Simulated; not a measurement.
Species: Db1.5+. Configuration: [Rn] 5f14 6d(up 1.5, down 1.5) 7s(up 0.25, down 0.25) (fractional occupations, a model configuration). All-electron calculation, scalar-relativistic Kohn-Sham, r2SCAN, spin-polarised, spherical densities, finite nucleus; meta-GGA in the generalised Kohn-Sham scheme; Fermi nuclear charge, rms radius 5.96 fm (estimated from 0.836 A^(1/3) + 0.57 fm). Program: a radial shooting solver on a logarithmic mesh with Libxc functionals.

Radial electron density D(r) = 4 pi r^2 rho(r):

```
   r/bohr * D(r) (the largest magnitude, 214, reaches the edge; | marks zero)
 0.001045 |           *
 0.001216 |              *
 0.001427 |                *
 0.001675 |                   *
 0.001949 |                      *
 0.002288 |                         *
 0.002663 |                            *
 0.003125 |                                *
 0.003638 |                                  *
  0.00427 |                                     *
 0.005011 |                                       *
 0.005833 |                                        *
 0.006845 |                                        *
 0.007969 |                                       *
 0.009352 |                                     *
  0.01089 |                                    *
  0.01278 |                                  *
  0.01499 |                                  *
  0.01745 |                                    *
  0.02048 |                                        *
  0.02384 |                                              *
  0.02798 |                                                   *
  0.03258 |                                                      *
  0.03823 |                                                     *
  0.04486 |                                                  *
  0.05222 |                                             *
  0.06129 |                                           *
  0.07135 |                                             *
  0.08373 |                                                  *
  0.09747 |                                                      *
   0.1144 |                                                   *
   0.1342 |                                           *
   0.1563 |                                    *
   0.1834 |                                    *
   0.2135 |                                       *
   0.2505 |                                        *
   0.2916 |                                  *
   0.3423 |                       *
   0.4016 |                *
   0.4676 |              *
   0.5487 |               *
   0.6388 |              *
   0.7496 |           *
   0.8727 |        *
    1.024 |      *
    1.202 |    *
    1.399 |  *
    1.642 | *
    1.911 |*
    2.243 |*
    2.611 *
    3.064 *
    3.596 *
    4.186 *
    4.913 *
    5.719 *
    6.711 *
    7.813 *
```

D(r) has 5 maxima, at r = 0.00632, 0.0345, 0.0990, 0.237, 0.549 bohr, and minima at 0.0138, 0.0613, 0.171, 0.464 bohr, inside which lie 1.80, 10.63, 30.26, 62.95 electrons.

Time and hardware: the calculation behind this took 0.45 s (wall time) on one thread (processor not recorded).
